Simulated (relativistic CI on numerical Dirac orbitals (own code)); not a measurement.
# What each ingredient does to the levels of Bh24+

Base calculation: Dirac-Coulomb-Breit CI, orbitals from a KLI potential per configuration, model QED (radiative potential, 1s self-energy scaled to tabulated hydrogen-like ionisation energies), unscaled Slater integrals.

CI space (outside the closed core [Xe] 4f14): 5d¹⁰5f³6s², 5d¹⁰5f⁴6s, 5d¹⁰5f³6s6p, 5d¹⁰5f²6s²6p, 5d¹⁰5f³6s6d, 5d¹⁰5f²6s²5g, 5d¹⁰5f²6s6p², 5d⁹5f⁴6s², 5d¹⁰5f⁴6d, 5d¹⁰5f³6s6f, 5d¹⁰5f²6s²6d, 5d¹⁰5f6s²6p6d, 5d¹⁰5f6s²5g6p, 5d¹⁰5f²6s²7s, 5d¹⁰5f³6s7s, 5d¹⁰5f²6s²6f, 5d¹⁰5f²6s²7p, 5d¹⁰5f6s²6p6g, 5d¹⁰5f6s²6d6f, 5d¹⁰5f²6s²8s, 5d¹⁰5f²6s²7f, 5d¹⁰5f²6s²9s, 5d¹⁰5f6s²6p², 5d¹⁰5f6s6p³, 5d¹⁰6s²6p³, 5d¹⁰5f6s6p²6d, 5d¹⁰6s²5g6p², 5d¹⁰5f6s²6d², 5d¹⁰5f6s6p6d², 5d¹⁰6s²6p6d², 5d¹⁰5f6s6d³, 5d¹⁰6s²5g6d². Double excitations out of closed p, d and f shells are left out; levels of such configurations are missing from the list, as are those of other unlisted configurations, and high levels can miss mixing partners.

Variants: (1) valence Slater integrals scaled by 0.9; (2) only the first configuration. Shifts of the energy above 5d¹⁰5f³6s² ⁴I°9/2, in cm⁻¹, for the lowest level and the first level of each name with at least 55 % of one term (blank where a level changes its place among those of its configuration and J or its character, or is not in the variant):

```tsv
Level	Base	Δ(1)	Δ(2)
5d¹⁰5f³6s² ⁴I°9/2	0.0	0.0	0.0
5d¹⁰5f³6s² ⁴I°11/2	38858.4	+513.4	-166.4
5d¹⁰5f⁴6s ⁶I7/2	45321.4	+2607.8	
5d¹⁰5f³6s² ⁴F°5/2	62215.3	-1772.4	+562.2
5d¹⁰5f³6s² ⁴G°7/2	74265.1	-2653.3	+525.1
5d¹⁰5f⁴6s ⁶I11/2	81890.9	+3193.1	
5d¹⁰5f³6s² ⁴D°1/2	83666.2	-3836.4	+875.5
5d¹⁰5f⁴6s ⁶F1/2	92305.6	+1698.7	
5d¹⁰5f⁴6s ⁶I13/2	96309.5	+2354.8	
5d¹⁰5f³6s² ²D°5/2	118460.3	-2899.3	+810.9
5d¹⁰5f³6s² ⁴D°7/2	123055.1	-5434.9	+1321.8
5d¹⁰5f³6s² ²P°1/2	124835.1	-3525.0	+1436.5
5d¹⁰5f³6s² ²I°13/2	129509.9	-4065.0	+840.3
5d¹⁰5f³6s² ²L°17/2	133930.9	-4501.9	+323.1
```

At this charge transitions that keep the count of f electrons are usually good to a few per cent. Terms inside the open d or f shell come out 10 to 20 % too wide with unscaled integrals. Levels that differ in their count of f electrons can be misplaced by several ten thousand cm⁻¹, since the correlation energy of f electrons is missing or only estimated; rates across such gaps can be off by orders of magnitude.

Ionisation energy from one configuration of each of the two ions, the ground ones as tabulated or assumed: base 591.033 eV; valence Slater integrals scaled by 0.9 590.785 eV.

LS names give the leading component of a level, which can be under half, so a name can repeat, a term be missing and a line seem to break the LS rules.

Cost: 3 timed runs behind this took 0.13 to 10 s of wall time each, on one thread of AMD EPYC 7R13 (Zen 3). The hosts were shared, so the times are rough.
